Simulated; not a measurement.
Results of a calculation; reference values are marked as such.
Species: Zr II. Configuration: [Kr] 4d2 5s1 (the NIST ground configuration).

Level of theory: scalar-relativistic Kohn-Sham, LDA (Slater exchange, Perdew-Wang correlation), spin-polarised, spherical densities, finite nucleus; open shells are filled with parallel spins first (spin-orbit coupling, left out, can overturn this in heavy ions); Fermi nuclear charge, rms radius 4.2694 fm (a radial shooting solver on a logarithmic mesh with Libxc functionals).

Energy parts (hartree):
| part | energy |
|---|---|
| total | -3594.32778 |
| kinetic | 3694.55299 |
| electron-nucleus | -8649.23422 |
| Hartree | 1470.14452 |
| exchange-correlation | -109.79106 |

Orbitals (lengths in bohr, moments of r in powers of bohr; <r^-3> diverges for s and p1/2; r(max) is where P^2 peaks):
| orbital | occ. | eigenvalue (hartree) | r(max) | <r^2> | <r^-3> | <r> |
|---|---|---|---|---|---|---|
| 1s up | 1 | -654.3327 | 0.02417 | 0.001857 | - | 0.03711 |
| 1s down | 1 | -654.3320 | 0.02417 | 0.001857 | - | 0.03711 |
| 2s up | 1 | -90.89698 | 0.1372 | 0.03124 | - | 0.1628 |
| 2s down | 1 | -90.89089 | 0.1371 | 0.03124 | - | 0.1628 |
| 2p up | 3 | -81.15080 | 0.1095 | 0.02458 | 2151 | 0.1418 |
| 2p down | 3 | -81.14603 | 0.1095 | 0.02458 | 2151 | 0.1418 |
| 3s up | 1 | -15.07861 | 0.4087 | 0.2421 | - | 0.4594 |
| 3s down | 1 | -15.07367 | 0.4087 | 0.2420 | - | 0.4594 |
| 3p up | 3 | -11.90407 | 0.4025 | 0.2497 | 346.3 | 0.4628 |
| 3p down | 3 | -11.89874 | 0.4025 | 0.2496 | 346.3 | 0.4628 |
| 3d up | 5 | -6.67556 | 0.3466 | 0.2483 | 45.06 | 0.4529 |
| 3d down | 5 | -6.66857 | 0.3467 | 0.2480 | 45.07 | 0.4527 |
| 4s up | 1 | -2.26462 | 1.076 | 1.673 | - | 1.214 |
| 4s down | 1 | -2.22720 | 1.074 | 1.658 | - | 1.209 |
| 4p up | 3 | -1.45807 | 1.179 | 2.161 | 45.53 | 1.371 |
| 4p down | 3 | -1.41488 | 1.174 | 2.130 | 46.33 | 1.362 |
| 4d up | 2 | -0.39514 | 1.604 | 5.522 | 2.605 | 2.138 |
| 4d down | 0 | -0.33739 | 1.579 | 5.565 | 2.696 | 2.135 |
| 5s up | 1 | -0.39458 | 2.957 | 12.58 | - | 3.343 |
| 5s down | 0 | -0.33701 | 3.003 | 13.65 | - | 3.471 |

The highest occupied level is 5s up at -10.737 eV. The spin density at the nucleus is 10.88 e/bohr^3 (1s 0.04, 2s -0.20, 3s 0.04, 4s -1.12, 5s 12.11). For comparison, the ionisation energy in NIST's Atomic Spectra Database is 13.130 eV (measured). In exact Kohn-Sham theory the highest level is minus the ionisation energy, but local and semilocal functionals leave it too shallow, through self-interaction and a potential that decays too fast; potentials with the right tail come closer. The density falls to 0.001 e/bohr^3 at r = 4.45 bohr. Summed over all electrons, <r^2> = 44.50 bohr^2, which gives a Langevin (diamagnetic) susceptibility term of -35.2 x 10^-6 cm^3/mol.

The calculation behind this took 0.23 s (wall time) on one thread (processor not recorded).
